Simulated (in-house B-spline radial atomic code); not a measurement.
Settings and results of a run for Fr10+. Method: scalar-relativistic (X2C) BP86, spin-polarised, spherical fractional occupations, Fermi nucleus of rms radius 5.6951 fm. Calculated with an all-electron radial atomic-structure program (B-spline basis).

Command:
```bash
python run_scf.py task.json out
```
Settings (nuclear radius in fm, mass in u):
```
Z                87
configuration    [Xe] 4f14 5d9
hamiltonian      x2c
method           b88,p86
spin_polarised   True
nucleus          fermi
rms_radius       5.6951
atomic_mass      223.01973
speed_of_light   137.035999084
```

Output (hartree, bohr):
```
 radial grid: 65 intervals, B-splines of order 8, outer radius 13.5514 bohr

 iter        energy (Eh)    residual
    1      -24227.338150    1.23e+00
    2      -24237.658016    5.24e-01
    3      -24241.890133    1.16e-01
    4      -24242.038467    3.84e-02
    5      -24242.055497    1.25e-02
    6      -24242.057215    1.37e-03
    7      -24242.057242    4.55e-04
    8      -24242.057245    6.28e-06
    9      -24242.057245    5.72e-07

 total energy                    -24242.05725
 kinetic                           28904.9049
 electron-nucleus                 -61513.9180
 Hartree                            8803.7245
 exchange-correlation               -436.7687

 orbital      occ     eigenvalue          <r>       <r^2>       <1/r>       r_max
 1s up      1.000     -3714.1773    0.0138946 0.000276347     126.656    0.007905
 1s down    1.000     -3714.1773    0.0138946 0.000276347     126.656    0.007905
 2s up      1.000      -683.6516    0.0612546  0.00451535     30.0736     0.05232
 2s down    1.000      -683.6453    0.0612544  0.00451533     30.0737     0.05232
 2p up      3.000      -582.6405    0.0564195    0.003915     22.9974     0.04346
 2p down    3.000      -582.6352    0.0564193  0.00391497     22.9975     0.04346
 3s up      1.000      -172.6785     0.159833   0.0293851     10.6942      0.1485
 3s down    1.000      -172.6759     0.159832   0.0293846     10.6943      0.1485
 3p up      3.000      -144.0403     0.162404    0.030713     8.84471      0.1492
 3p down    3.000      -144.0374     0.162402   0.0307124     8.84474      0.1492
 3d up      5.000      -115.3359     0.148311   0.0257334     8.07874       0.122
 3d down    5.000      -115.3312     0.148311   0.0257334     8.07869       0.122
 4s up      1.000       -45.7718     0.350023    0.138434      4.4841      0.3322
 4s down    1.000       -45.7660     0.350031    0.138437      4.4838      0.3322
 4p up      3.000       -36.3256     0.373552    0.158656     3.81572      0.3512
 4p down    3.000       -36.3201     0.373547    0.158646     3.81558      0.3512
 4d up      5.000       -25.6167     0.391107    0.176303     3.39294      0.3564
 4d down    5.000       -25.6103      0.39107    0.176257     3.39305      0.3565
 5s up      1.000       -13.2691     0.745246    0.620478     1.92158      0.7033
 5s down    1.000       -13.2396     0.744732    0.619696     1.92378      0.7028
 5p up      3.000       -10.4160     0.832259    0.776104     1.63146      0.7768
 5p down    3.000       -10.3823     0.831871    0.775523     1.63287      0.7763
 4f up      7.000       -14.2216     0.396341     0.18539     3.02327      0.3141
 4f down    7.000       -14.2143     0.396179    0.185198       3.024      0.3141
 5d up      5.000        -7.1074     0.980684     1.08537     1.33938      0.8919
 5d down    4.000        -7.0719     0.981075     1.08658      1.3393      0.8916
```

Run time, properties included: 0.33 s on 1 thread of Arm Neoverse V1, on a shared host.

One-electron X2C: radii and densities carry no picture-change correction, so inner-shell <1/r> comes out high (for 1s by about 2 % at Z = 33, 5 % at 54, 10 % at 75, 30 % at 118) and <r> low.
